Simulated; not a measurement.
Consider the formal exchange of groups at a B–B bond: `FB(F)B(F)F` + `C=CC` → `C=CCB(F)F` + `FBF`.

Computed with an electronic-structure code on PBE0-D4/def2-TZVP structures; ΔE is electronic, products minus reactants. CCSD(T)/CBS adds triple-zeta CCSD(T) − MP2 to the extrapolated MP2 energy (def2 sets, frozen cores). This one scheme is used for every species. DFT in def2-TZVPP. B3LYP here is the variant with VWN-RPA as its local correlation; programs differ in this. One conformer a species, not always the lowest.

Task: Is it downhill or uphill in electronic energy at CCSD(T)/CBS, and by how much? (An estimate is asked.)

Result: Computed: Downhill: ΔE = -9.6 kcal/mol.

Task: What do these levels give: r2SCAN0-D4, B3LYP, LC-ωPBE, MP2/def2-SVP, MP2/def2-QZVPP, MP2/CBS(def2)? (Estimate.)

Result: Computed: r2SCAN0-D4 -10.2, B3LYP -8.3, LC-ωPBE -8.6, MP2/def2-SVP -11.4, MP2/def2-QZVPP -10.7, MP2/CBS(def2) -10.9 kcal/mol.

Largest T1 diagnostic among the species: 0.014.

Leaving LDA and LC-ωPBE aside and taking each functional with its dispersion term where it has one, the values, not all of them listed here, spread over 2.5 kcal/mol, from r2SCAN0-D4 to revPBE-D4. LDA lies −1.6 kcal/mol from PBE without D4. From PBE to PBE0 (25 % exact exchange), in def2-TZVPP and without D4, ΔE moves by −1.2 kcal/mol.

Wall-clock times of runs on species here (4 to 11 atoms): revPBE-D4/def2-TZVPP single point (4 runs), 0.55 to 1.1 s each on 2 to 4 threads; CCSD(T)/def2-QZVPP single point, 46 s on 2 threads. They ran on AMD EPYC 9R45 or Arm Neoverse V1 (where recorded). Some hosts were shared, so the times are rough. The program was a development build.
